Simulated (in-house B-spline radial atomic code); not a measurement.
Whole-atom quantities along the 36-electron series, configuration [Ar] 3d10 4s2 4p6. Computed with a radial B-spline atomic code at the basis-set limit: non-relativistic Hartree-Fock, average of the configuration, point nuclei.

This level leaves out relativity, spin-orbit splitting included, which matters for heavy ions.

```tsv
ion	Z	E/Z² (Eh)	Σ<r²> (bohr²)	n(0)/Z³ (bohr⁻³)	Lamb diamagnetic shielding (ppm)	repulsion over attraction
Ra52+	88	-2.7231	1.5923	0.72173	9261.92	0.081498
Ac53+	89	-2.7285	1.5475	0.72201	9377.34	0.080662
Th54+	90	-2.7338	1.5046	0.72229	9492.74	0.079843
Pa55+	91	-2.7391	1.4635	0.72256	9608.15	0.079039
U56+	92	-2.7442	1.4241	0.72283	9723.56	0.078252
Np57+	93	-2.7492	1.3862	0.72309	9838.97	0.077479
Pu58+	94	-2.7541	1.3499	0.72335	9954.37	0.076721
```

Q: With what power of Z does the column «Σ<r²> (bohr²)» change over this range?

A: A fit of the logarithm of its size against log Z from Z = 88 to 94 has slope -2.50. Unscreened non-relativistic hydrogenic orbitals would give -2.

Time and hardware: 7 timed runs behind this took 0.04 to 0.06 s of wall time each (median 0.06 s), on one thread (processor not recorded).
